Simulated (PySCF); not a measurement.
Record of a relaxation.

Species: Zr(C5H4CN)Cl3, C₆H₄Cl₃NZr (singlet state).
Bonds: Zr1–C2, Zr1–C5, Zr1–C6, Zr1–C7, Zr1–C8, Zr1–Cl13, Zr1–Cl14, Zr1–Cl15, C2–C3, C2–C5, C2–C8, C3–N4, C5–C6, C6–C7, C7–C8. Hydrogens: H9 on C5; H10 on C6; H11 on C7; H12 on C8.

Method: PBE0-D3(BJ)/def2-SVP geometry optimisation, gas phase, def2 core potentials past Kr in PySCF; density fitting, grid level 1; the optimiser is geomeTRIC in internal coordinates, started from a GFN2-xTB structure with every atom displaced at random (about 0.03 Å). 9 of its 11 geometries are shown. The frame can shift and turn from step to step; on so coarse a grid that alone can change the energy by a few meV, and forces under 0.02 eV/Å are noise.

Step 0: E = -46592.6843 eV, largest atomic force 8.806 eV/Å
```
atom  x, y, z in Å  |  force x, y, z in eV/Å
Zr1    -0.053    0.106   -1.365   -3.361   1.664  -0.878
C2      0.482   -0.781    0.726   -0.055   1.830   0.543
C3      1.213   -1.954    0.672    5.913  -6.510   0.442
N4      2.000   -2.901    0.699   -4.698   5.262  -0.301
C5     -0.939   -0.718    0.713    0.137   2.367   1.306
C6     -1.302    0.679    0.752    2.032  -1.438   0.475
C7     -0.072    1.439    0.765   -1.025  -0.477   0.612
C8      1.052    0.589    0.736   -2.715  -1.678   0.691
H9     -1.604   -1.531    0.904   -0.475  -0.754  -0.393
H10    -2.305    1.044    0.905   -0.342   0.327  -0.342
H11    -0.081    2.513    0.911    0.241   0.285  -0.355
H12     2.068    0.848    0.879    1.167   0.212  -0.197
Cl13    1.822    0.248   -2.441    3.597   0.227  -1.630
Cl14   -1.191    1.940   -2.385    0.146  -0.136   0.332
Cl15   -1.123   -1.600   -2.427   -0.562  -1.181  -0.302
```

Step 1: E = -46593.7448 eV, largest atomic force 1.506 eV/Å
```
atom  x, y, z in Å  |  force x, y, z in eV/Å
Zr1    -0.067    0.123   -1.423   -0.411   0.520  -1.353
C2      0.475   -0.782    0.763    0.029   0.392   0.001
C3      1.265   -1.959    0.722   -0.254   0.754   0.237
N4      1.991   -2.853    0.729    0.472  -0.876  -0.081
C5     -0.946   -0.700    0.750   -0.075  -0.076   0.618
C6     -1.290    0.666    0.769   -0.072  -0.222   0.315
C7     -0.103    1.439    0.794   -0.379  -0.050   0.149
C8      0.990    0.561    0.777    0.276  -0.404   0.458
H9     -1.626   -1.538    0.898   -0.006  -0.027  -0.416
H10    -2.305    1.044    0.883   -0.031   0.089  -0.315
H11    -0.096    2.524    0.906    0.202  -0.035  -0.279
H12     2.040    0.819    0.908    0.029   0.016  -0.308
Cl13    2.001    0.289   -2.546   -0.084  -0.036   0.367
Cl14   -1.199    1.960   -2.381    0.122  -0.147   0.210
Cl15   -1.163   -1.668   -2.504    0.182   0.102   0.396
```

Step 2: E = -46593.8571 eV, largest atomic force 0.776 eV/Å
```
atom  x, y, z in Å  |  force x, y, z in eV/Å
Zr1    -0.063    0.137   -1.429   -0.095   0.355  -0.683
C2      0.477   -0.771    0.785    0.018  -0.185  -0.083
C3      1.272   -1.954    0.757   -0.051   0.321   0.161
N4      1.971   -2.876    0.753    0.049  -0.252  -0.042
C5     -0.949   -0.704    0.755    0.046  -0.186   0.411
C6     -1.307    0.656    0.758    0.063  -0.089   0.201
C7     -0.120    1.433    0.787   -0.175   0.045   0.077
C8      0.986    0.564    0.793    0.110  -0.086   0.334
H9     -1.624   -1.555    0.850    0.040   0.012  -0.283
H10    -2.327    1.036    0.819    0.033   0.045  -0.227
H11    -0.101    2.519    0.855    0.120   0.004  -0.195
H12     2.040    0.828    0.891   -0.081   0.019  -0.209
Cl13    2.034    0.319   -2.495   -0.097  -0.063   0.311
Cl14   -1.190    1.960   -2.361   -0.044   0.101   0.007
Cl15   -1.132   -1.669   -2.474    0.065  -0.042   0.219
```

Step 4: E = -46593.9778 eV, largest atomic force 0.323 eV/Å
```
atom  x, y, z in Å  |  force x, y, z in eV/Å
Zr1    -0.025    0.176   -1.429   -0.147   0.238   0.161
C2      0.453   -0.770    0.840    0.055  -0.193  -0.101
C3      1.237   -1.962    0.862   -0.096  -0.045  -0.012
N4      1.855   -2.944    0.855   -0.019   0.102   0.043
C5     -0.971   -0.707    0.750    0.042  -0.044  -0.078
C6     -1.335    0.652    0.696    0.129   0.023  -0.075
C7     -0.148    1.430    0.758    0.189   0.012  -0.015
C8      0.959    0.560    0.852   -0.097   0.106  -0.060
H9     -1.636   -1.567    0.696   -0.017  -0.010   0.043
H10    -2.345    1.047    0.593   -0.001  -0.042   0.012
H11    -0.087    2.516    0.710   -0.064   0.034   0.020
H12     2.012    0.836    0.890   -0.017   0.011   0.054
Cl13    2.163    0.328   -2.258    0.035  -0.106   0.083
Cl14   -1.121    2.021   -2.374    0.021  -0.019  -0.053
Cl15   -1.043   -1.692   -2.398   -0.013  -0.065  -0.024
```

Step 5: E = -46593.9902 eV, largest atomic force 0.232 eV/Å
```
atom  x, y, z in Å  |  force x, y, z in eV/Å
Zr1     0.004    0.182   -1.425   -0.225   0.002   0.055
C2      0.418   -0.775    0.849    0.069   0.184  -0.014
C3      1.177   -1.976    0.906    0.029  -0.187  -0.011
N4      1.782   -2.965    0.932   -0.016   0.087   0.039
C5     -0.999   -0.684    0.727    0.005  -0.041  -0.121
C6     -1.334    0.681    0.648    0.026   0.009  -0.045
C7     -0.137    1.440    0.739    0.063   0.072  -0.015
C8      0.948    0.552    0.871   -0.047  -0.099  -0.075
H9     -1.677   -1.532    0.649   -0.023   0.001   0.066
H10    -2.334    1.088    0.501   -0.015  -0.009   0.043
H11    -0.060    2.525    0.676   -0.036   0.000   0.043
H12     2.003    0.812    0.924    0.018  -0.006   0.078
Cl13    2.228    0.240   -2.142    0.094  -0.048  -0.030
Cl14   -1.026    2.036   -2.424    0.006  -0.023  -0.016
Cl15   -1.026   -1.698   -2.386    0.051   0.059   0.003
```

Step 6: E = -46593.9947 eV, largest atomic force 0.163 eV/Å
```
atom  x, y, z in Å  |  force x, y, z in eV/Å
Zr1     0.003    0.182   -1.428   -0.158   0.021  -0.035
C2      0.414   -0.776    0.842    0.036   0.134   0.001
C3      1.167   -1.981    0.909    0.010  -0.069   0.006
N4      1.778   -2.965    0.954    0.014  -0.007   0.024
C5     -1.003   -0.678    0.718   -0.009  -0.052  -0.068
C6     -1.330    0.689    0.642    0.025  -0.023  -0.001
C7     -0.129    1.442    0.738   -0.003   0.075  -0.013
C8      0.950    0.548    0.867   -0.006  -0.077  -0.031
H9     -1.687   -1.522    0.654   -0.013   0.001   0.029
H10    -2.331    1.098    0.507    0.002   0.006   0.019
H11    -0.054    2.527    0.688    0.000  -0.002   0.019
H12     2.006    0.800    0.936    0.008   0.000   0.041
Cl13    2.230    0.214   -2.148    0.044  -0.031  -0.007
Cl14   -1.016    2.037   -2.438    0.003  -0.025   0.007
Cl15   -1.031   -1.691   -2.397    0.045   0.048   0.013
```

Step 8: E = -46593.9968 eV, largest atomic force 0.042 eV/Å
```
atom  x, y, z in Å  |  force x, y, z in eV/Å
Zr1    -0.007    0.190   -1.438   -0.017   0.035  -0.017
C2      0.415   -0.778    0.831    0.006  -0.040   0.000
C3      1.162   -1.988    0.917   -0.001   0.032   0.011
N4      1.772   -2.970    0.996    0.001  -0.017   0.000
C5     -1.002   -0.677    0.705    0.010   0.001   0.000
C6     -1.323    0.693    0.640   -0.002  -0.008   0.012
C7     -0.120    1.442    0.737   -0.017  -0.011  -0.001
C8      0.955    0.541    0.859    0.018   0.012   0.006
H9     -1.692   -1.516    0.653    0.002   0.000  -0.002
H10    -2.324    1.106    0.519    0.004   0.006  -0.006
H11    -0.044    2.528    0.702    0.014  -0.001  -0.003
H12     2.012    0.787    0.945   -0.003   0.002  -0.002
Cl13    2.224    0.193   -2.161   -0.013  -0.002   0.008
Cl14   -1.023    2.046   -2.446   -0.004   0.001  -0.001
Cl15   -1.038   -1.673   -2.414    0.003  -0.011  -0.004
```

Step 9: E = -46593.9971 eV, largest atomic force 0.034 eV/Å
```
atom  x, y, z in Å  |  force x, y, z in eV/Å
Zr1    -0.015    0.196   -1.441   -0.003   0.016   0.012
C2      0.420   -0.780    0.827    0.003  -0.033  -0.006
C3      1.166   -1.989    0.918    0.001   0.010   0.005
N4      1.773   -2.973    1.003   -0.005   0.005  -0.005
C5     -0.998   -0.679    0.704    0.003   0.009   0.005
C6     -1.321    0.690    0.643    0.003   0.000   0.002
C7     -0.118    1.440    0.738    0.007  -0.013   0.003
C8      0.959    0.540    0.856   -0.004   0.012   0.001
H9     -1.687   -1.520    0.652    0.003  -0.001   0.000
H10    -2.322    1.104    0.525    0.001  -0.003  -0.004
H11    -0.041    2.526    0.705    0.002   0.000  -0.003
H12     2.015    0.787    0.941   -0.001   0.002  -0.004
Cl13    2.215    0.198   -2.167   -0.009   0.003   0.002
Cl14   -1.037    2.052   -2.442    0.002   0.002  -0.007
Cl15   -1.041   -1.669   -2.419   -0.003  -0.008  -0.002
```

Step 10: E = -46593.9972 eV, largest atomic force under 0.02 eV/Å
```
atom  x, y, z in Å  |  force x, y, z in eV/Å
Zr1    -0.019    0.198   -1.441   -0.006   0.007   0.013
C2      0.422   -0.780    0.826    0.001  -0.011  -0.005
C3      1.169   -1.989    0.916   -0.003   0.003   0.001
N4      1.776   -2.973    1.000    0.001   0.001  -0.003
C5     -0.995   -0.681    0.706   -0.002   0.003   0.004
C6     -1.320    0.688    0.646    0.006   0.001   0.000
C7     -0.117    1.439    0.739    0.011  -0.005   0.003
C8      0.960    0.540    0.855   -0.006   0.005  -0.001
H9     -1.684   -1.522    0.654    0.001  -0.001   0.001
H10    -2.321    1.102    0.530   -0.001  -0.004  -0.001
H11    -0.040    2.525    0.706   -0.002   0.001  -0.002
H12     2.017    0.788    0.937    0.000   0.001  -0.003
Cl13    2.209    0.202   -2.170   -0.002   0.002   0.000
Cl14   -1.044    2.054   -2.440    0.004   0.001  -0.007
Cl15   -1.044   -1.668   -2.419   -0.002  -0.004   0.001
```

Q: Summarise the path.

A: The energy falls by 126.68 kJ/mol from step 0 to step 10; nine tenths of that is first reached at step 3. It falls at every step. The largest force goes from 8.806 to under 0.02 eV/Å. Among the bonds Zr1–Cl13 changes most, from 2.166 to 2.344 Å; the atoms move by 0.129 Å rms after alignment.

What follows is the cost of the whole optimisation. On one thread, Arm Neoverse V1 (aarch64), no GPU, shared host with 32 logical CPUs at a one-minute load of 20, this took 6.7 min and 1.1 GiB of memory at its peak.
